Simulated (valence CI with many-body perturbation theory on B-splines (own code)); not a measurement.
**Forbidden lines of Ra14+**

Method: valence CI with perturbative core correlation (CI+MBPT): six valence electrons over a frozen Dirac-Fock core [Xe] 4f14, a basis of 7 s, 7 p, 8 d, 6 f, 4 g, 1 h functions for each j, with the one-electron correlation potential Σ1 (screened to all orders), the two-electron term Σ2, the three-electron term Σ3, Breit, model QED; selected single and double excitations, second order for the rest, scaled by the run's own slope (own B-spline code, finite nucleus).

No measured spectrum was set against this ion. As an estimate, terms of the open shell hold to 2 to 4 % of their energy, and close levels can change places. Core correlation moves these levels by up to 2700 cm⁻¹, and in measured spectra 5 to 20 % of such shifts remained as error; rates that hang on mixing are uncertain with them. Not all symmetries were solved, so the list stops early. Among the levels kept, up to 740 cm⁻¹ of a level comes from second order outside the variational space, and about a tenth of that is noise between levels of different J, which matters for small intervals. Only levels of the ground parity were solved; by the run's estimate the other parity begins above the list, which can be wrong where configurations are misplaced.

Lines 1 to 9 of 9 in falling wavelength, among levels below 7.375 eV, chosen from the decays that carry over 1 % of a level's rate. Wavelengths and rates use the calculated energies, so an error of 2000 cm⁻¹ moves a line at 947.5 nm by 19 % and its rate by three times that or more. Electric multipoles are in the length gauge, E1 and E2 with the static RPA response of the core. S is in atomic units (e²a₀⁴ for E2 and M2, e²a₀⁶ for E3), for M1 in squared Bohr magnetons. Weak lines are less certain than strong ones. Lines between different terms over intervals too small for the method are left out, as are lines whose strength nearly cancels. The highest levels of a list are the least certain.

Levels are named by their leading jj configuration (3d3/2^4 stands for four electrons in 3d with j = 3/2), which in mixed levels can hold well under half, so a name can repeat and another be missing.

```
λ vac (nm)                  Upper                  Lower  Type   A (s⁻¹)  S (a.u.)
     947.5  (5d3/2^4 5d5/2^2) J=2  (5d3/2^4 5d5/2^2) J=4    E2  1.40e-03  4.78e-01
     853.9  (5d3/2^3 5d5/2^3) J=5  (5d3/2^3 5d5/2^3) J=4    M1  1.54e+01  3.90e+00
     626.4  (5d3/2^3 5d5/2^3) J=1  (5d3/2^4 5d5/2^2) J=0    M1  7.60e+01  2.08e+00
     482.9  (5d3/2^4 5d5/2^2) J=0  (5d3/2^4 5d5/2^2) J=2    E2  1.33e-01  3.12e-01
     335.0  (5d3/2^3 5d5/2^3) J=3  (5d3/2^4 5d5/2^2) J=2    M1  3.47e+02  3.38e+00
     272.7  (5d3/2^3 5d5/2^3) J=1  (5d3/2^4 5d5/2^2) J=2    M1  1.82e+03  4.09e+00
     247.5  (5d3/2^3 5d5/2^3) J=3  (5d3/2^4 5d5/2^2) J=4    M1  1.52e+03  6.00e+00
     214.4  (5d3/2^3 5d5/2^3) J=4  (5d3/2^4 5d5/2^2) J=4    M1  2.12e+03  6.96e+00
     171.3  (5d3/2^3 5d5/2^3) J=5  (5d3/2^4 5d5/2^2) J=4    M1  4.68e+02  9.59e-01
```

Run time: the run behind this took 45 min (wall time) on one thread of Intel Xeon at 2.3 GHz. The host was shared with other jobs.
